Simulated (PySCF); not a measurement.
# CH5Cl3GeSi

The system: CH5Cl3GeSi, a small molecule; neutral, singlet. The structure, one conformer, was relaxed in the gas phase by PBE0-D3(BJ)/def2-SVP. No frequency run checks that it is a minimum.

SMILES: [SiH3][CH2][Ge]([Cl])([Cl])[Cl]

```xyz
11

Ge    1.379    0.450   -0.583
C    -0.033   -0.793   -0.180
Si   -1.514   -0.066    0.749
Cl    2.988   -0.502   -1.632
Cl    2.183    1.300    1.213
Cl    0.671    2.063   -1.804
H     0.426   -1.601    0.414
H    -0.358   -1.224   -1.140
H    -2.518   -1.150    0.962
H    -2.124    1.031   -0.056
H    -1.067    0.468    2.067
```
Atom numbers follow the order of the file, from 1.

Shieldings: GIAO PBE0/pcSseg-1. Shifts are against computed references at the same level: C TMS (σ 184.4 ppm), H TMS (σ 31.27 ppm), Si TMS (σ 352.0 ppm). Core levels by delta-SCF with SCAN, pcX-2 on the ionised atom and pcseg-1 elsewhere, spin-free X2C (2p3/2 is the spin-free 2p value less a third of a first-order spin-orbit splitting); from the vacuum level, for chosen atoms.

Question: Give the NMR and core-level values of the distinct atoms.

Answer: 
| atoms | bonded to | σ (ppm) | δ (ppm) | core level (eV) |
| --- | --- | --- | --- | --- |
| Ge1 | 1 C + 3 Cl | 1149.8 | - | - |
| C2 | 1 Ge + 1 Si + 2 H | 171.5 | 12.9 | 1s 290.98 |
| Si3 | 1 C + 3 H | 422.5 | -70.5 | 2p3/2 107.25 |
| Cl4 | 1 Ge | 771.9 | - | 2p3/2 205.95 |
| Cl5 Cl6 | 1 Ge | 793.1 | - | 2p3/2 206.01 |
| H7 H8 | 1 C | 30.30 | 0.97 | - |
| H9 H10 H11 | 1 Si | 27.13 | 4.14 | - |

Values are those of this one static structure, with the three H of a rotating XH3 group averaged; atoms that internal rotation interchanges would show their mean in an NMR spectrum.

Question: By CAM-B3LYP/def2-SVPD (TDDFT singlets, Tamm-Dancoff triplets, ionisation by delta-SCF), where does absorption start, and what does vertical ionisation take?

Answer: The first singlet with intensity lies at 6.78 eV (f 0.077); what lies below it is dark. The lowest singlet lies at 6.58 eV (f 0.000), the strongest of the first 6 at 6.88 eV (f 0.079), the lowest triplet at 6.14 eV; vertical ionisation takes 11.21 eV.

Shieldings and excitations lack spin-orbit coupling, which matters at and next to atoms heavier than Zn.

Run times: 3 timed runs behind this (inputs of 11 atoms) needed 32 s to 5.3 min of wall time each, on one thread of Arm Neoverse V2. Among them: PBE0/pcSseg-1 NMR shielding, 33 s; TDDFT CAM-B3LYP/def2-SVPD, 5.3 min. Each time covers all that its run computed. The hosts were shared with other jobs, which can slow a run.
